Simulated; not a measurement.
Calculated with an electronic-structure code (gas phase, PBE0-D4/def2-TZVP geometries, no zero-point term in ΔE). CBS: MP2 limit from def2 TZ/QZ plus the TZ coupled-cluster correction, frozen cores. This one scheme is used for every species. Functionals use def2-TZVPP. B3LYP here is the variant with VWN-RPA as its local correlation; programs differ in this. For Ge, Se outer-core shells are correlated without core-valence functions, which leaves a few kJ/mol of doubt a bond. Scalar relativity is left out up to krypton. Each species was taken in one conformer, which may not be the lowest.

Consider the ligand exchange at a Ge–C bond: `[CH3][GeH2][CH2][AlH2]` + `C[SeH]` → `[CH3][GeH2][Se]C` + `[CH3][AlH2]`.

| level | ΔE (kJ/mol) |
| --- | --- |
| PBE-D4 | -62.5 |
| ωB97M-V | -63.3 |
| PBE | -62.5 |
| r2SCAN | -63.2 |
| PBE0 | -63.6 |
| B3LYP | -72.3 |
| CCSD(T)/def2-TZVPP | -60.5 |
| SCS-MP2/def2-QZVPP | -67.0 |

**Question.** What does CCSD(T)/CBS give? (Best estimate.)

**Answer.** The program gave: -63.2 kJ/mol. The listed levels differ from it by 0.7, -0.1, 0.7, 0.0, -0.4, -9.1, 2.7, -3.8 kJ/mol.

Largest T1 diagnostic among the species: 0.011.

In def2-TZVPP, CCSD(T) changes the Hartree–Fock value by +20.6 kJ/mol (the triples alone add +2.1 kJ/mol) and MP2 changes it by +16.7 kJ/mol.

CCSD(T)/CBS has its own doubt, a few kJ/mol and more with outer-core shells, so smaller differences from it don't rank the levels.

Wall-clock times of runs on species here (6 to 13 atoms): PBE-D4/def2-TZVPP single point (4 runs), 1.3 to 5.5 s each on 2 to 4 threads; CCSD(T)/def2-QZVPP single point, 6.2 min on 2 threads. The processor was Arm Neoverse V1 (where recorded). Some hosts were shared with other jobs. The program was a development build.
